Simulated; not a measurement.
All-electron atom: Cf LIV in [Kr] 4d9 (the NIST ground configuration). Calculated with a radial shooting solver on a logarithmic mesh with Libxc functionals: Dirac Kohn-Sham, exchange-only PBE, spin-unpolarised, spherical densities, finite nucleus; open shells fill j = l - 1/2 first; Fermi nuclear charge, rms radius 5.84 fm (estimated from 0.836 A^(1/3) + 0.57 fm). Some entries of the table are withheld. Estimate them.

| orbital | occ. | eigenvalue (eV) | <r> (bohr) |
|---|---|---|---|
| 1s1/2 | 2 | -137811.6 | 0.01240 |
| 2s1/2 | 2 | -28560.33 | 0.05116 |
| 2p1/2 | 2 | -27727.50 | 0.04100 |
| 2p3/2 | 4 | -22460.93 | 0.05208 |
| 3s1/2 | 2 | -9311.792 | 0.1327 |
| 3p1/2 | 2 | -8931.185 | (1) |
| 3p3/2 | 4 | -7674.679 | (2) |
| 3d3/2 | 4 | -7083.052 | (3) |
| 3d5/2 | 6 | -6837.006 | (4) |
| 4s1/2 | 2 | (5) | 0.2715 |
| 4p1/2 | 2 | (6) | 0.2667 |
| 4p3/2 | 4 | (7) | 0.2962 |
| 4d3/2 | 4 | -3303.778 | (8) |
| 4d5/2 | 5 | -3225.423 | (9) |

Answer. 
(1) 3p1/2 <r> (bohr): 0.1240
(2) 3p3/2 <r> (bohr): 0.1431
(3) 3d3/2 <r> (bohr): 0.1229
(4) 3d5/2 <r> (bohr): 0.1284
(5) 4s1/2 eigenvalue (eV): -4144.193
(6) 4p1/2 eigenvalue (eV): -3971.121
(7) 4p3/2 eigenvalue (eV): -3569.638
(8) 4d3/2 <r> (bohr): 0.2839
(9) 4d5/2 <r> (bohr): 0.2918

The run behind this took 0.1 s on one thread (processor not recorded).
